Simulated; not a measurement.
Am79+, 16 electrons, occupied as [Ne] 3s2 3p4. All-electron calculation, Dirac Kohn-Sham, PBE, spin-unpolarised, spherical densities, point nucleus; open shells are shared between the two j in proportion to 2j + 1. Program: a radial shooting solver on a logarithmic mesh with Libxc functionals.

Normalised radial functions P(r) = r R(r) (large component), r in bohr:

r           2s1/2   2p3/2    3s1/2
0.000816   1.1312  0.0169   0.5885
0.001005   1.2849  0.0247   0.6679
0.001247   1.4584  0.0366   0.7572
0.001547   1.6431  0.0542   0.8518
0.001921   1.8339  0.0798   0.9489
0.002384   2.0226  0.1171   1.0437
0.002935   2.1903  0.1686   1.1263
0.003642   2.3322  0.2446   1.1931
0.004521   2.4170  0.3521   1.2272
0.00561    2.4129  0.5018   1.2111
0.006963   2.2817  0.7067   1.1240
0.008573   1.9964  0.9689   0.9520
0.01064    1.4978  1.3204   0.6631
0.01321    0.7688  1.7592   0.2520
0.01639   -0.1849  2.2789  -0.2702
0.02018   -1.2649  2.8303  -0.8355
0.02504   -2.4395  3.3999  -1.3975
0.03108   -3.4876  3.8763  -1.7928
0.03858   -4.1915  4.1436  -1.8462
0.04788   -4.3643  4.0908  -1.4054
0.05895   -3.9667  3.6839  -0.4752
0.07316   -3.0838  2.9360   0.8590
0.0908    -2.0044  2.0178   2.1843
0.1127    -1.0534  1.1552   3.0096
0.1399    -0.4280  0.5273   3.0104
0.1722    -0.1336  0.1901   2.3148
0.2137    -0.0273  0.0469   1.3241
0.2652    -0.0035  0.0076   0.5441
0.3292    -0.0002  0.0007   0.1508
0.4086    0.0000  0.0000   0.0259

2s1/2: eigenvalue -30859 eV, 1 radial node at r = 0.0158 bohr, <r> = 0.0532 bohr, 90 % of the charge inside 0.0843 bohr. 2p3/2: eigenvalue -25526 eV, 0 radial nodes, <r> = 0.0533 bohr, 90 % of the charge inside 0.0864 bohr. 3s1/2: eigenvalue -12282.4 eV, 2 radial nodes at r = 0.0147, 0.0640 bohr, <r> = 0.132 bohr, 90 % of the charge inside 0.194 bohr.

The run behind this took 0.06 s of wall time on one thread (processor not recorded).
